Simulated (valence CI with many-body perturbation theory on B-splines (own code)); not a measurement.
Mc C: electric-dipole lines

Computed by configuration interaction combined with many-body perturbation theory (CI+MBPT): six valence electrons over a frozen Dirac-Fock core [Ne], a basis of 9 s, 9 p, 8 d, 6 f, 3 g, 1 h functions for each j, with the one-electron correlation potential Σ1 (screened to all orders), the two-electron term Σ2, the three-electron term Σ3, Breit, model QED; selected single and double excitations, second order for the rest, scaled by the run's own slope (own B-spline code, finite nucleus).

The last digits are not significant, and no measured levels were compared; by estimate large intervals hold to a few tenths of a per cent, small ones and those within an open d or f shell to about a per cent. Among the levels kept, up to 1800 cm⁻¹ of a level comes from second order outside the variational space, and about a tenth of that is noise between levels of different J, which matters for small intervals. The start configuration was taken from a lighter ion of the sequence.

Lines 51 to 100 of 193 in falling wavelength, among levels below 4393.1 eV, chosen from the strongest by gf and those to the six lowest levels. Wavelengths and rates use the calculated energies. Electric multipoles are in the length gauge with retardation, E1 and E2 with the static RPA response of the core. Weak lines are less certain than strong ones. Lines between different terms over intervals too small for the method are left out, as are lines whose strength nearly cancels. The highest levels of a list are the least certain.

Levels are named by their leading jj configuration (3d3/2^4 stands for four electrons in 3d with j = 3/2), which in mixed levels can hold well under half, so a name can repeat and another be missing. Letters in brackets count levels of one name in rising energy.

```tsv
λ vac (Å)	Upper	Lower	A (s⁻¹)	S (a.u.) with core polarisation	S without
31.14	(3s^2 3p1/2 3p3/2^2 3d3/2) J=1 [b]	(3s^2 3p1/2 3p3/2^3) J=2	1.21e+11	5.40e-03	5.46e-03
31.08	(3s 3p1/2^2 3p3/2^2 3d3/2) J=1 [b]	(3s^2 3p1/2 3p3/2^2 3d3/2) J=0	3.84e+10	1.71e-03	1.73e-03
31.05	(3s^2 3p1/2 3p3/2^2 3d3/2) J=2 [a]	(3s^2 3p1/2 3p3/2^3) J=1	1.12e+10	8.27e-04	8.35e-04
31.00	(3s 3p1/2^2 3p3/2^2 3d3/2) J=1 [a]	(3s 3p1/2^2 3p3/2^3) J=2	6.90e+10	3.04e-03	3.07e-03
30.89	(3s^2 3p1/2^2 3d3/2 3d5/2) J=2	(3s^2 3p1/2^2 3p3/2 3d5/2) J=1	1.59e+10	1.16e-03	1.17e-03
30.84	(3s^2 3p1/2^2 3p3/2 3d3/2) J=1	(3s^2 3p1/2^2 3p3/2^2) J=0	1.92e+10	8.34e-04	8.41e-04
30.83	(3s 3p1/2^2 3p3/2^2 3d3/2) J=1 [b]	(3s^2 3p1/2 3p3/2^2 3d3/2) J=2 [a]	4.99e+10	2.17e-03	2.19e-03
30.79	(3s^2 3p1/2 3p3/2^2 3d3/2) J=0	(3s^2 3p1/2 3p3/2^3) J=1	5.16e+10	7.43e-04	7.50e-04
30.78	(3s 3p1/2^2 3p3/2^2 3d3/2) J=3 [b]	(3s^2 3p1/2 3p3/2^2 3d3/2) J=4	1.48e+11	1.49e-02	1.51e-02
30.65	(3s^2 3p1/2^2 3d3/2 3d5/2) J=3	(3s^2 3p1/2^2 3p3/2 3d5/2) J=3	1.04e+10	1.03e-03	1.04e-03
30.60	(3s^2 3p1/2 3p3/2 3d3/2^2) J=3	(3s^2 3p1/2 3p3/2^2 3d3/2) J=2 [b]	2.19e+09	2.17e-04	2.18e-04
30.29	(3s^2 3p1/2 3p3/2 3d3/2^2) J=2 [a]	(3s^2 3p1/2 3p3/2^2 3d3/2) J=2 [a]	7.22e+09	4.95e-04	5.00e-04
30.21	(3s 3p1/2^2 3p3/2^2 3d3/2) J=0	(3s^2 3p1/2 3p3/2^2 3d3/2) J=1 [b]	2.39e+11	3.26e-03	3.29e-03
30.20	(3s 3p1/2^2 3p3/2^2 3d3/2) J=1 [c]	(3s^2 3p1/2 3p3/2^2 3d3/2) J=1 [b]	2.81e+10	1.15e-03	1.16e-03
30.17	(3s 3p1/2^2 3p3/2^2 3d3/2) J=3 [a]	(3s 3p1/2^2 3p3/2^3) J=2	3.36e+10	3.19e-03	3.22e-03
29.98	(3s^2 3p1/2^2 3d3/2 3d5/2) J=1	(3s^2 3p1/2^2 3p3/2 3d5/2) J=1	9.94e+09	3.97e-04	4.00e-04
29.64	(3s^2 3p1/2 3p3/2 3d3/2^2) J=1	(3s^2 3p1/2 3p3/2^2 3d3/2) J=1 [c]	1.02e+10	3.92e-04	3.96e-04
29.63	(3s 3p1/2^2 3p3/2^2 3d3/2) J=1 [d]	(3s^2 3p1/2 3p3/2^2 3d3/2) J=2 [b]	9.53e+09	3.67e-04	3.73e-04
29.62	(3s 3p1/2^2 3p3/2^2 3d3/2) J=1 [b]	(3s^2 3p1/2 3p3/2^2 3d3/2) J=1 [a]	2.68e+10	1.03e-03	1.04e-03
29.60	(3s 3p1/2^2 3p3/2^2 3d3/2) J=1 [c]	(3s^2 3p1/2 3p3/2^2 3d3/2) J=0	1.08e+10	4.16e-04	4.19e-04
29.44	(3s^2 3p1/2^2 3p3/2 3d3/2) J=2	(3s^2 3p1/2^2 3p3/2^2) J=2	2.86e+10	1.80e-03	1.82e-03
29.40	(3s^2 3p1/2 3p3/2 3d3/2^2) J=2 [b]	(3s^2 3p1/2 3p3/2^2 3d3/2) J=1 [c]	1.13e+10	7.08e-04	7.15e-04
29.30	(3s^2 3p1/2^2 3d3/2^2) J=2	(3s^2 3p1/2^2 3p3/2 3d3/2) J=1	2.66e+10	1.65e-03	1.66e-03
29.28	(3s^2 3p1/2^2 3d3/2 3d5/2) J=2	(3s^2 3p1/2^2 3p3/2 3d5/2) J=3	2.15e+10	1.33e-03	1.34e-03
29.28	(3s 3p1/2^2 3p3/2^2 3d3/2) J=2 [b]	(3s^2 3p1/2 3p3/2^2 3d3/2) J=1 [b]	1.29e+10	8.01e-04	8.10e-04
29.25	(3s 3p1/2^2 3p3/2^2 3d3/2) J=2 [b]	(3s^2 3p1/2 3p3/2^2 3d3/2) J=3 [a]	2.35e+10	1.45e-03	1.46e-03
29.19	(3s 3p1/2^2 3p3/2^2 3d3/2) J=2 [c]	(3s^2 3p1/2 3p3/2^2 3d3/2) J=2 [b]	8.06e+09	4.94e-04	5.01e-04
29.19	(3s^2 3p1/2^2 3d3/2^2) J=2	(3s^2 3p1/2^2 3p3/2 3d3/2) J=3	2.30e+10	1.41e-03	1.43e-03
28.96	(3s^2 3p1/2^2 3d3/2 3d5/2) J=4	(3s^2 3p1/2^2 3p3/2 3d5/2) J=3	1.10e+10	1.19e-03	1.20e-03
28.73	(3s^2 3p1/2 3p3/2 3d3/2^2) J=1	(3s^2 3p1/2 3p3/2^2 3d3/2) J=2 [c]	3.95e+10	1.39e-03	1.40e-03
28.61	(3s^2 3p1/2^2 3d3/2 3d5/2) J=3	(3s^2 3p1/2^2 3p3/2 3d5/2) J=2	1.91e+10	1.55e-03	1.56e-03
28.50	(3s^2 3p1/2 3p3/2 3d3/2^2) J=2 [b]	(3s^2 3p1/2 3p3/2^2 3d3/2) J=2 [c]	9.60e+09	5.49e-04	5.54e-04
28.50	(3s^2 3p1/2 3p3/2 3d3/2^2) J=3	(3s^2 3p1/2 3p3/2^2 3d3/2) J=4	1.98e+09	1.59e-04	1.62e-04
28.50	(3s^2 3p1/2 3p3/2 3d3/2^2) J=4	(3s^2 3p1/2 3p3/2^2 3d3/2) J=4	1.32e+10	1.36e-03	1.37e-03
28.47	(3s^2 3p1/2 3p3/2^2 3d3/2) J=2 [b]	(3s^2 3p1/2 3p3/2^3) J=2	1.54e+10	8.79e-04	8.88e-04
28.43	(3s^2 3p1/2^2 3p3/2 3d3/2) J=3	(3s^2 3p1/2^2 3p3/2^2) J=2	1.25e+10	9.94e-04	1.00e-03
28.32	(3s^2 3p1/2^2 3p3/2 3d3/2) J=1	(3s^2 3p1/2^2 3p3/2^2) J=2	4.45e+10	1.50e-03	1.51e-03
28.19	(3s^2 3p1/2^2 3d3/2^2) J=2	(3s^2 3p1/2^2 3p3/2 3d3/2) J=2	3.33e+10	1.84e-03	1.86e-03
27.98	(3s^2 3p1/2 3p3/2 3d3/2^2) J=4	(3s^2 3p1/2 3p3/2^2 3d3/2) J=3 [a]	1.38e+10	1.35e-03	1.36e-03
27.58	(3s^2 3p1/2 3p3/2 3d3/2^2) J=2 [a]	(3s 3p1/2^2 3p3/2^3) J=2	5.09e+09	2.63e-04	2.65e-04
27.48	(3s^2 3p1/2^2 3d3/2 3d5/2) J=3	(3s^2 3p1/2^2 3p3/2 3d5/2) J=4	1.54e+10	1.10e-03	1.11e-03
27.32	(3s^2 3p1/2 3p3/2 3d3/2^2) J=2 [b]	(3s^2 3p1/2 3p3/2^2 3d3/2) J=3 [b]	3.28e+10	1.65e-03	1.66e-03
27.29	(3s^2 3p1/2 3p3/2 3d3/2^2) J=3	(3s^2 3p1/2 3p3/2^2 3d3/2) J=2 [a]	1.47e+10	1.03e-03	1.04e-03
27.20	(3s 3p1/2^2 3p3/2^2 3d3/2) J=1 [d]	(3s^2 3p1/2 3p3/2^2 3d3/2) J=1 [b]	2.47e+10	7.37e-04	7.44e-04
26.82	(3s 3p1/2^2 3p3/2^2 3d3/2) J=3 [b]	(3s 3p1/2^2 3p3/2^3) J=2	4.96e+09	3.31e-04	3.34e-04
26.80	(3s 3p1/2^2 3p3/2^2 3d3/2) J=2 [c]	(3s^2 3p1/2 3p3/2^2 3d3/2) J=3 [a]	3.36e+10	1.60e-03	1.62e-03
26.70	(3s^2 3p1/2^2 3d3/2 3d5/2) J=1	(3s^2 3p1/2^2 3p3/2 3d5/2) J=2	3.58e+10	1.01e-03	1.02e-03
26.64	(3s^2 3p1/2 3p3/2^2 3d3/2) J=3 [b]	(3s^2 3p1/2 3p3/2^3) J=2	6.42e+09	4.19e-04	4.23e-04
26.52	(3s 3p1/2^2 3p3/2^2 3d3/2) J=1 [d]	(3s^2 3p1/2 3p3/2^2 3d3/2) J=2 [a]	3.47e+10	9.58e-04	9.67e-04
26.33	(3s^2 3p1/2^2 3d3/2^2) J=0	(3s^2 3p1/2^2 3p3/2 3d3/2) J=1	1.15e+11	1.03e-03	1.04e-03
```

Run time: the run behind this took 5.7 min on one thread of Intel Xeon at 2.3 GHz. The host was shared with other jobs.
